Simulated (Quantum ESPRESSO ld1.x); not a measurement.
Values are calculated unless marked as measured or tabulated.
Species: W XVII. Configuration: [Kr] 4d10 4f11 5s1 (the NIST ground configuration). Code: ld1.x of Quantum ESPRESSO 7.5. Model: scalar-relativistic Kohn-Sham, Wu-Cohen GGA, spin-unpolarised, spherical densities, point nucleus.

Unscreened Slater integrals over Kohn-Sham orbitals (cm^-1). Empty in this configuration: 5d, 5f, 5p, 6s.

F0(5f,5f): 151340
F2(5f,5f): 78384
F4(5f,5f): 53666
F6(5f,5f): 40549
F0(5f,6s): 133750
G3(5f,6s): 35629
F0(5f,5d): 162020
F2(5f,5d): 82336
F4(5f,5d): 55487
G1(5f,5d): 99655
G3(5f,5d): 63405
G5(5f,5d): 46273
F0(5f,5p): 168540
F2(5f,5p): 81151
G2(5f,5p): 68264
G4(5f,5p): 47472
F0(5f,4f): 195080
F2(5f,4f): 54531
F4(5f,4f): 27165
F6(5f,4f): 17672
G0(5f,4f): 18726
G2(5f,4f): 23073
G4(5f,4f): 17930
G6(5f,4f): 13985
F0(6s,6s): 123350
F0(6s,5d): 140190
G2(6s,5d): 24007
F0(6s,5p): 144110
G1(6s,5p): 15324
F0(6s,4f): 160330
G3(6s,4f): 9016.2
F0(5d,5d): 176730
F2(5d,5d): 94633
F4(5d,5d): 65412
F0(5d,5p): 186010
F2(5d,5p): 98663
G1(5d,5p): 122910
G3(5d,5p): 78378
F0(5d,4f): 218540
F2(5d,4f): 67793
F4(5d,4f): 35068
G1(5d,4f): 22549
G3(5d,4f): 23061
G5(5d,4f): 19076
F0(5p,5p): 197670
F2(5p,5p): 107480
F0(5p,4f): 238590
F2(5p,4f): 81968
G2(5p,4f): 30231
G4(5p,4f): 26716
F0(4f,4f): 378870
F2(4f,4f): 191030
F4(4f,4f): 122280
F6(4f,4f): 88696

Derived for the open shells (J is the average intra-shell exchange parameter used in DFT+U). 4f: F4/F2 = 0.640, F6/F2 = 0.464, J = (286 F2 + 195 F4 + 250 F6)/6435 = 15640 cm^-1.

The calculation behind this needed 0.76 s of wall time on one thread (processor not recorded).
